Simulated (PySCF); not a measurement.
Species: PdCpBr(PH3), C₅H₈BrPPd (singlet state).
Bonds: Pd1–C2, Pd1–C3, Pd1–C4, Pd1–C5, Pd1–C6, Pd1–Br12, Pd1–P13, C2–C3, C2–C6, C3–C4, C4–C5, C5–C6. Hydrogens: H7 on C2; H8 on C3; H9 on C4; H10 on C5; H11 on C6; H14, H15, H16 on P13.

Computed by this run: PBE0-D3(BJ)/def2-SVP geometry optimisation, gas phase, def2 core potentials past Kr in PySCF 2.14.0; density fitting, grid level 1; the optimiser is geomeTRIC in internal coordinates, started from a GFN2-xTB structure with every atom displaced at random (about 0.03 Å).

Geometry at step 7:
```
atom  x, y, z in Å
Pd1     0.2593   -0.1621   -0.6216
C2     -0.7203   -0.2712    1.3789
C3     -0.2562    1.1121    1.3800
C4      1.1239    1.0901    1.3011
C5      1.5407   -0.3045    1.2451
C6      0.4122   -1.1287    1.4473
H7     -1.7606   -0.5753    1.4955
H8     -0.8937    1.9946    1.3714
H9      1.7798    1.9524    1.2018
H10     2.5748   -0.6374    1.1523
H11     0.4025   -2.2152    1.5044
Br12    1.9753   -0.2027   -2.3468
P13    -1.2788   -0.1624   -2.2372
H14    -0.8927    0.3832   -3.4833
H15    -2.5151    0.5066   -2.0514
H16    -1.7856   -1.4134   -2.6709
```

Task: Give the atomic forces at this geometry.

Result: 
```tsv
atom	Fx (eV/Å)	Fy (eV/Å)	Fz (eV/Å)
Pd1	0.040	0.156	0.027
C2	-0.049	-0.036	-0.034
C3	0.083	0.009	0.020
C4	-0.106	0.061	-0.080
C5	0.072	0.002	-0.077
C6	-0.080	-0.075	0.050
H7	0.004	-0.032	0.001
H8	-0.017	0.003	0.031
H9	0.053	-0.003	0.005
H10	-0.023	-0.030	0.033
H11	0.007	-0.005	0.035
Br12	-0.020	0.000	-0.032
P13	0.113	-0.046	0.064
H14	-0.008	-0.002	-0.013
H15	-0.069	0.017	0.008
H16	-0.001	-0.017	-0.037
```

The largest, 0.16 eV/Å, acts on Pd1; the rms over all components is 0.050 eV/Å. The forces sum to zero within rounding, as they must for an isolated molecule in no field.

Task: Give the force on Pd1 in Eh/bohr and in nN.

Result: 0.163 eV/Å ÷ 51.422 = 0.00317 Eh/bohr, and 0.163 eV/Å × 1.602 = 0.26 nN.

Task: How far is this geometry from the end of the optimisation?

Result: 0.033 eV above it, and 0.304 Å rms away after alignment. The bonds farthest from their final lengths, with half the difference of the two atoms' forces along the bond (positive lengthens):

```
    bond  now (Å)  final (Å)  force along bond (eV/Å)
  Pd1–C4    2.452      2.402                    -0.09
  Pd1–C3    2.428      2.394                    -0.05
  Pd1–C6    2.289      2.317                    +0.06
  Pd1–C5    2.269      2.278                    -0.03
Pd1–Br12    2.434      2.440                     0.00
 P13–H15    1.418      1.423                    +0.09
```

The angle farthest from its final value is C4–Pd1–P13, 144.2° against 149.1°.

Of the 3 listed bonds off by 0.010 Å or more, this force points towards the final length in 3.

The cost below is that of the whole optimisation. On Arm Neoverse N1, one thread, no GPU, shared host with 64 logical CPUs at a one-minute load of 52, this took 29 min and 1.0 GiB of memory at its peak.
